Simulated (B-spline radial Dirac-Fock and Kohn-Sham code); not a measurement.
**Run log: Db⁵⁺**

ΔSCF core binding energies without Breit or QED terms, calculated with a radial atomic solver. Keys: rel is the Hamiltonian (dirac, or spin-free x2c and nr, where L3 and M5 stand for the whole 2p and 3d shells), method is hf or an exchange,correlation pair (spin-unpolarised, also for the hole states), nuc the nuclear model, radius_factor scales its radius, rmax is the box in bohr, h the logarithmic mesh step, order the B-spline order, points the quadrature points per cell, c_factor scales the speed of light, and damp, ndamp, maxit and tol steer the iteration. The run stops when the commutator error falls below 10·tol·max(1, Z/10), or the numerical noise floor, and the energy has settled to about 1e-8 Ha; the virial ratio is −V/T.

Input (task.json):

```json
{"items": [{"Z": 105, "q": 5, "cfg": [[1, 0, 2], [2, 0, 2], [2, 1, 6], [3, 0, 2], [3, 1, 6], [3, 2, 10], [4, 0, 2], [4, 1, 6], [4, 2, 10], [4, 3, 14], [5, 0, 2], [5, 1, 6], [5, 2, 10], [5, 3, 14], [6, 0, 2], [6, 1, 6]], "A": 268, "rrms": 5.9599, "do": "settings", "holes": ["K", "L3", "M5"],
  "settings": [{"rel": "dirac", "method": "hf", "nuc": "fermi", "radius_factor": 1.0, "rmax": 45.0, "h": 0.3, "order": 8, "points": 10, "c_factor": 1.0, "maxit": 60, "damp": 0.5, "ndamp": 3, "tol": 1e-08}]}]}
```

Command: `python xray2_run.py task.json out`

Ground-state iterations:

```
iter   energy (Ha)        error
   1   -39676.97237716  6.52e+00
   2   -39689.00730970  6.46e-01
   3   -39693.58264265  1.59e-01
   4   -39693.78053405  6.83e-02
   5   -39693.80441837  1.99e-02
   6   -39693.80629675  2.93e-03
   7   -39693.80635172  1.55e-03
   8   -39693.80638647  2.21e-04
   9   -39693.80638709  3.20e-06
  10   -39693.80638709  9.09e-07
```

The ground state converged in 10 iterations, with total energy -39693.80639 Ha, virial ratio 1.74836 and highest orbital energy -85.58 eV. ΔSCF binding energies: K (1s) 161973.4 eV, L3 (2p3/2) 23545.0 eV, M5 (3d5/2) 5226.0 eV.
